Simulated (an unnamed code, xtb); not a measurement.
One start, two levels: H8O3Si3 (intended: SMILES O[SiH2][Si](O)(O)[SiH3]), all coordinates scaled by 0.85.

```xyz
14

O      1.0461    -0.4380    -1.9672
Si     0.1370     0.5778    -1.4481
Si    -0.5831    -0.0042     0.2088
O     -1.3330    -1.2384     0.0024
O     -1.4699     1.0225     0.7462
Si     0.8409    -0.3211     1.4234
H      0.5603    -1.1136    -2.0935
H     -0.7917     0.7671    -2.2628
H      0.7632     1.6447    -1.2709
H     -1.6442    -1.4283     0.7610
H     -0.9800     1.7005     0.8409
H      1.4797     0.7393     1.5947
H      1.5990    -1.1945     0.9500
H      0.3757    -0.7137     2.5149
```
Charge 0, spin multiplicity 1.

With GFN2-xTB as run in xtb the first stationary point (very flat minimum (lowest mode 14 cm⁻¹; its symmetry is not resolved)) lies 361.4 kcal/mol below the start; the intended bonds are there; point group C1.

Question: What does PBE0/def2-TZVP, restricted as run in the unnamed code give from the same start?

Answer: The same connectivity: the first stationary point (minimum) lies 303.2 kcal/mol below the start; the intended bonds are there; point group C1.
Bonds (Å): O1–Si2 1.654, O1–H7 0.960, Si2–Si3 2.353, Si2–H8 1.491, Si2–H9 1.486, Si3–O4 1.663, Si3–O5 1.653, Si3–Si6 2.359, O4–H10 0.959, O5–H11 0.958, Si6–H12 1.488, Si6–H13 1.488, Si6–H14 1.495; angles (°): Si2–O1–H7 114.4, O1–Si2–Si3 107.0, O1–Si2–H8 111.8, O1–Si2–H9 107.5, Si3–Si2–H8 110.1, Si3–Si2–H9 112.5, H8–Si2–H9 107.9, Si2–Si3–O4 99.9, Si2–Si3–O5 108.4, Si2–Si3–Si6 117.7, O4–Si3–O5 113.0, O4–Si3–Si6 108.9, O5–Si3–Si6 108.8, Si3–O4–H10 119.4 (the first ones only).  Bonds are judged by distance (1.2 times the sum of covalent radii, 1.32 for bridging hydrogen, 1.5 where pieces are held stiffly; atoms across a flat four-ring of two O, N, S or halogen bridges, and doubly bridged s-block atoms, are not joined).
